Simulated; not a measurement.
Reaction (formal exchange of groups at a B–B bond): `BB(C)Cl` + `ClCI` → `BC(Cl)I` + `CBCl`

Program: an electronic-structure code. Geometries: PBE0-D4/def2-TZVP. ΔE: electronic, gas phase. CBS: MP2 limit from def2 TZ/QZ plus the TZ coupled-cluster correction, frozen cores. Functionals use def2-TZVPP. def2 core potentials past Kr. For I outer-core shells are correlated without core-valence functions, which leaves a few kJ/mol of doubt a bond. Close contacts that the SMILES don't draw, and that count in the energies: I···B 2.47 Å in `BC(Cl)I`.

CCSD(T)/CBS gives -0.54 eV.

(1) Another level gave -0.52 eV. Which?
A. MP2/def2-TZVPP
B. RPA@PBE/def2-TZVPP
C. revPBE/def2-TZVPP
D. BLYP/def2-TZVPP

Largest T1 diagnostic among the species: 0.011.

Results:

(1) C. revPBE -0.52, BLYP -0.48, MP2/def2-TZVPP -0.66, RPA@PBE/def2-TZVPP -0.57 eV.

The D4 term adds −0.03 eV with B3LYP and −0.02 eV with PBE0; it sums over pairs of atoms, weighted by their polarisabilities, and B3LYP, whose exchange is more repulsive, gets the larger term. From BLYP to BHLYP (50 % exact exchange), in def2-TZVPP and without D4, ΔE moves by +0.08 eV.

B3LYP here is the variant with VWN-RPA as its local correlation; programs differ in this.

CCSD(T)/CBS has its own doubt, a few kJ/mol and more with outer-core shells, so smaller differences from it don't rank the levels.

Wall times of runs on species here (5 to 9 atoms): PBE0-D4/def2-TZVPP single point (4 runs), 1.2 to 4.1 s each; PBE0-D4/def2-TZVP relaxation (4 runs), 8 to 60 s each; CCSD(T)/def2-TZVPP single point (4 runs), 8 s to 2.4 min each; PBE0-D4/def2-TZVP vibrational analysis (4 runs), 19 s to 2.5 min each. They ran on 2 to 4 threads of Arm Neoverse V1 (where recorded). Some hosts were shared with other jobs. The program was a development build.
